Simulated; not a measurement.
Isolated molecules relaxed with PBE0-D4/def2-TZVP; ΔE leaves out vibrations. CCSD(T)/CBS adds triple-zeta CCSD(T) − MP2 to the extrapolated MP2 energy (def2 sets, frozen cores). Functionals use def2-TZVPP. For Ge outer-core shells are correlated without core-valence functions, which leaves a few kJ/mol of doubt a bond. Scalar relativity is left out up to krypton. One conformer a species, not always the lowest.

`C#CC[CH2][GeH3]` + `NC(=O)S` → `O=C(S)[NH][GeH3]` + `C#CCC`  (ligand exchange at a Ge–C bond)

`C#CC[CH2][GeH3]`:

```xyz
13

C    -1.879   -2.483    0.654
C    -1.091   -1.721    0.164
C    -0.144   -0.774   -0.403
C    -0.022    0.505    0.428
Ge    1.251    1.788   -0.333
H    -2.576   -3.163    1.083
H     0.833   -1.262   -0.491
H    -0.455   -0.533   -1.425
H     0.296    0.262    1.444
H    -0.997    0.991    0.510
H     1.327    3.050    0.542
H     0.808    2.187   -1.753
H     2.650    1.151   -0.420
```

`NC(=O)S`:

```xyz
7

N    -0.443    0.040   -0.793
C     0.522    0.443    0.072
O     1.285    1.348   -0.138
S     0.663   -0.476    1.605
H    -1.198   -0.550   -0.499
H    -0.590    0.631   -1.595
H    -0.240   -1.437    1.347
```

`O=C(S)[NH][GeH3]`:

Z-matrix (Å, degrees):
```
Ge
N 1 1.867
H 1 1.530 2 109.1
H 1 1.536 2 103.1 3 -118.6
H 1 1.530 2 109.0 3 122.9
C 2 1.350 1 118.1 3 -61.5
H 2 1.007 1 123.2 3 118.5
S 6 1.796 2 113.7 1 -180.0
O 6 1.208 2 123.3 1 0.0
H 8 1.340 6 93.1 2 -180.0
```

`C#CCC`:

```xyz
10

C    -2.114   -0.512    0.712
C    -0.925   -0.416    0.581
C     0.512   -0.283    0.401
C     0.881    0.575   -0.806
H    -3.168   -0.601    0.833
H     0.943    0.146    1.311
H     0.948   -1.282    0.298
H     1.966    0.648   -0.903
H     0.481    0.143   -1.725
H     0.475    1.582   -0.704
```

| level | ΔE (kcal/mol) |
| --- | --- |
| r2SCAN-D4 | -11.0 |
| MP2/def2-TZVPP | -11.7 |
| MP2/def2-QZVPP | -11.3 |
| HF/CBS(def2) | -13.5 |

What does CCSD(T)/CBS give? (Best estimate.)

The calculation gave: -10.7 kcal/mol. The listed levels differ from it by -0.3, -1.0, -0.6, -2.8 kcal/mol.

Largest T1 diagnostic among the species: 0.015.

In def2-TZVPP, CCSD(T) changes the Hartree–Fock value by +1.9 kcal/mol (the triples alone add −0.0 kcal/mol) and MP2 changes it by +1.8 kcal/mol.

CCSD(T)/CBS has its own doubt, a few kJ/mol and more with outer-core shells, so smaller differences from it don't rank the levels.

Wall times of runs on species here (7 to 13 atoms): PBE0-D4/def2-TZVPP single point (4 runs), 1.4 to 4.1 s each on 2 to 4 threads, plus one NVIDIA H100 GPU for one of the runs; MP2/def2-QZVPP single point (4 runs), 4.1 to 29 s each on 2 to 4 threads, plus one NVIDIA H100 GPU for one of the runs; PBE0-D4/def2-TZVP relaxation (4 runs), 8.5 to 35 s each on 2 to 4 threads, plus one NVIDIA H100 GPU for one of the runs; PBE0-D4/def2-TZVP vibrational analysis (3 runs), 62 s to 3.6 min each on 2 to 4 threads. They ran on various AMD EPYC and Arm Neoverse processors (where recorded). Some hosts and some GPUs were shared with other jobs. The program was a development build.
